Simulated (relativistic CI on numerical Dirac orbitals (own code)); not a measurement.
## Electric-dipole transitions in Fm²²⁺

These numbers are calculated, not measured: Dirac-Coulomb-Breit CI, KLI orbitals optimised for each configuration, model QED (radiative potential, 1s self-energy scaled to tabulated hydrogen-like ionisation energies), unscaled Slater integrals (own radial code, finite nucleus).

Configurations in the expansion (outside the closed core [Kr] 4d10 4f14): 5s2 5p6 5d10, 5s2 5p6 5d9 5f, 5s2 5p6 5d9 6s, 5s2 5p6 5d9 5g, 5s2 5p5 5d10 5f, 5s2 5p6 5d9 6p, 5s2 5p6 5d9 6d, 5s2 5p5 5d10 5g, 5s 5p6 5d10 5f. Double excitations out of closed p, d and f shells are left out; levels of such configurations are missing from the list, as are those of other unlisted configurations, and high levels can miss mixing partners.

```
λ vac (Å)                      Lower                      Upper   A (s⁻¹)  log gf  S velocity/length
   51.942  5s2 5p6 5d9 5f 1H°_5 [22]  5s2 5p5 5d10 5f 3G_4 [87]  1.87e+12    0.83               0.97
   63.176      5s2 5p6 5d10 1S_0 [1]  5s2 5p6 5d9 5f 1P°_1 [29]  7.22e+12    1.11               0.64
   78.973   5s2 5p6 5d9 5f 3D°_2 [7]  5s2 5p5 5d10 5f 3D_2 [72]  8.23e+11    0.59               0.77
   80.253   5s2 5p6 5d9 5f 3F°_3 [8]  5s2 5p5 5d10 5f 3F_3 [70]  6.11e+11    0.62               0.79
   80.523  5s2 5p6 5d9 5f 3G°_4 [10]  5s2 5p5 5d10 5f 3F_3 [70]  5.73e+11    0.59               0.87
   80.536   5s2 5p6 5d9 5f 3H°_5 [6]  5s2 5p5 5d10 5f 3G_4 [68]  5.52e+11    0.68               0.91
   80.591  5s2 5p6 5d9 5f 3F°_4 [12]  5s2 5p5 5d10 5f 3F_4 [74]  4.96e+11    0.64               0.79
   80.709   5s2 5p6 5d9 5f 3H°_6 [9]  5s2 5p5 5d10 5f 3G_5 [69]  5.33e+11    0.76               0.93
   81.215  5s2 5p6 5d9 5f 3G°_5 [13]  5s2 5p5 5d10 5f 3F_4 [74]  5.12e+11    0.66               0.88
   84.705  5s2 5p6 5d9 5f 3H°_4 [18]   5s2 5p6 5d9 5g 3I_5 [76]  8.54e+11    1.00               0.97
   84.924  5s2 5p6 5d9 5f 3G°_4 [10]   5s2 5p6 5d9 5g 1H_5 [65]  6.01e+11    0.85               0.96
   84.950   5s2 5p6 5d9 5f 3H°_5 [6]   5s2 5p6 5d9 5g 3I_6 [63]  8.31e+11    1.07               0.99
   86.525  5s2 5p6 5d9 5f 3G°_4 [24]   5s2 5p6 5d9 5g 3H_5 [81]  7.98e+11    0.99               0.91
   86.658   5s2 5p6 5d9 5f 3H°_6 [9]   5s2 5p6 5d9 5g 3I_7 [62]  8.21e+11    1.14               0.99
   86.957  5s2 5p6 5d9 5f 1H°_5 [22]   5s2 5p6 5d9 5g 1I_6 [78]  8.31e+11    1.09               0.97
   87.144  5s2 5p6 5d9 5f 3G°_5 [13]   5s2 5p6 5d9 5g 3H_6 [66]  7.44e+11    1.04               0.96
   169.48    5s2 5p6 5d9 6s 3D_3 [2]  5s2 5p6 5d9 6p 3D°_3 [33]  7.73e+10    0.37               0.99
   174.49    5s2 5p6 5d9 6s 3D_3 [2]  5s2 5p6 5d9 6p 3F°_4 [30]  1.28e+11    0.72               1.00
   175.06    5s2 5p6 5d9 6s 1D_2 [3]  5s2 5p6 5d9 6p 1D°_2 [31]  1.01e+11    0.37               1.01
   210.63  5s2 5p6 5d9 6p 3F°_4 [30]   5s2 5p6 5d9 6d 3G_5 [43]  1.15e+11    0.93               0.99
```

Terms are leading LS components. Brackets give the number of a level in order of energy, since labels repeat. The list gives strong lines, with weight on those to low levels. Levels whose partners in the same complex of configurations lie outside the list can be far off, and so can their lines. Rates are taken at the computed energies, electric ones in the length gauge. A velocity-to-length ratio far from 1 marks an uncertain rate.

At this charge energies of transitions that change n are usually good to better than 1 %, and those within a shell (Δn = 0) to a few per cent.

LS names give the leading component of a level, which can be under half, so a name can repeat, a term be missing and a line seem to break the LS rules.

The calculation behind this took 1.3 s of wall time on one thread of Arm Neoverse N1. The host was shared with other jobs.
